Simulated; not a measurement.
Am+, configuration [Rn] 5f7 7s1. All-electron calculation, Dirac Kohn-Sham, PBEsol, spin-unpolarised, spherical densities, finite nucleus; open shells are shared between the two j in proportion to 2j + 1; Fermi nuclear charge, rms radius 5.9048 fm. Program: a radial shooting solver on a logarithmic mesh with Libxc functionals.

Radial electron density D(r) = 4 pi r^2 rho(r):

| r (bohr) | D(r) (e/bohr) |
|---|---|
| 0.001371 | 40.23 |
| 0.001609 | 48.50 |
| 0.001888 | 57.99 |
| 0.002216 | 68.68 |
| 0.0026 | 80.45 |
| 0.003051 | 93.04 |
| 0.003552 | 105.4 |
| 0.004168 | 118.2 |
| 0.004891 | 129.9 |
| 0.00574 | 139.8 |
| 0.006736 | 146.7 |
| 0.007905 | 150.0 |
| 0.009276 | 149.2 |
| 0.01089 | 145.0 |
| 0.01267 | 139.1 |
| 0.01487 | 133.3 |
| 0.01745 | 131.0 |
| 0.02048 | 134.9 |
| 0.02403 | 145.8 |
| 0.0282 | 161.6 |
| 0.0331 | 176.9 |
| 0.03884 | 185.1 |
| 0.04522 | 182.1 |
| 0.05306 | 169.1 |
| 0.06227 | 154.8 |
| 0.07307 | 150.4 |
| 0.08575 | 160.6 |
| 0.1006 | 176.4 |
| 0.1181 | 180.3 |
| 0.1386 | 162.1 |
| 0.1613 | 133.9 |
| 0.1893 | 114.9 |
| 0.2222 | 118.7 |
| 0.2607 | 131.2 |
| 0.306 | 127.6 |
| 0.3591 | 101.6 |
| 0.4214 | 69.66 |
| 0.4945 | 50.18 |
| 0.5756 | 44.41 |
| 0.6755 | 41.64 |
| 0.7927 | 35.28 |
| 0.9303 | 26.71 |
| 1.092 | 19.65 |
| 1.281 | 14.92 |
| 1.503 | 11.27 |
| 1.764 | 7.868 |
| 2.054 | 5.011 |
| 2.41 | 2.804 |
| 2.828 | 1.489 |
| 3.319 | 0.8115 |
| 3.895 | 0.4613 |
| 4.571 | 0.2510 |
| 5.364 | 0.1174 |
| 6.295 | 0.04398 |
| 7.328 | 0.01334 |
| 8.6 | 0.002723 |
| 10.09 | 0.0003745 |

D(r) has 4 maxima, at r = 0.00829, 0.0401, 0.113, 0.276 bohr, and minima at 0.0173, 0.0708, 0.199 bohr, inside which lie 2.10, 10.86, 30.21 electrons.

The run behind this needed 0.23 s of wall time on one thread (processor not recorded).
